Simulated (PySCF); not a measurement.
## One molecule, a ladder of functionals, a line

Molecule: `C[O][Ge@@H]([F])[GeH3]`, CH₇FGe₂O.

Bonds (- single, = double, # triple, : aromatic): C1-O2 1.403 Å, O2-Ge3 1.768 Å, Ge3-F4 1.751 Å, Ge3-Ge5 2.426 Å. C1 carries H6, H7, H8; Ge3 carries H9; Ge5 carries H10, H11, H12. Stereochemistry as in C[O][Ge@@H]([F])[GeH3].

GIAO shieldings (ppm, equivalent atoms averaged) in PySCF 2.14.0 with density-fitted response routines on the PBE0-D3(BJ)/def2-SVP geometry, basis pcSseg-1, gas phase, non-relativistic:

```csv
functional,exact exchange (%),σ(C1),σ(O2),σ(Ge3),σ(Ge5)
BLYP,0,118.2,239.9,1161.9,1599.4
BP86,0,122.8,245.5,1167.0,1618.7
PBE,0,123.5,246.2,1176.1,1628.0
B3LYP,20,123.7,262.5,1217.9,1640.8
mPW1PW91,25,128.7,271.9,1242.5,1665.5
BHandHLYP,50,130.7,290.2,1307.2,1702.0
HF,100,141.4,326.3,1457.1,1797.7
```

Question: Fit each shielding as a line in the percentage of exact exchange.

Answer: σ(C1) = 121.5 + 0.20 x (rms 1.9 ppm); σ(O2) = 245.7 + 0.83 x (rms 3.3 ppm); σ(Ge3) = 1166.9 + 2.88 x (rms 5.1 ppm); σ(Ge5) = 1613.9 + 1.82 x (rms 9.0 ppm). The functionals also differ in their semilocal parts, which the line can't hold; Hartree–Fock has no correlation at all.

Question: What does the line predict for PBE0 (25 %), and what does the run give?

Answer: σ(C1): 126.5 predicted, 129.7 computed; σ(O2): 266.4 predicted, 272.9 computed; σ(Ge3): 1238.9 predicted, 1247.8 computed; σ(Ge5): 1659.4 predicted, 1676.7 computed ppm.

Time and hardware: 8 timed runs behind this (inputs of 12 atoms) needed 20 to 45 s of wall time each (median 33 s), on one thread of Arm Neoverse N1. Among them: HF/pcSseg-1 NMR shielding, 20 s; B3LYP/pcSseg-1 NMR shielding, 32 s; PBE0/pcSseg-1 NMR shielding, 33 s; mPW1PW91/pcSseg-1 NMR shielding, 33 s; PBE/pcSseg-1 NMR shielding, 43 s; BLYP/pcSseg-1 NMR shielding, 45 s. This isn't a like-for-like benchmark. The hosts were shared with other jobs.
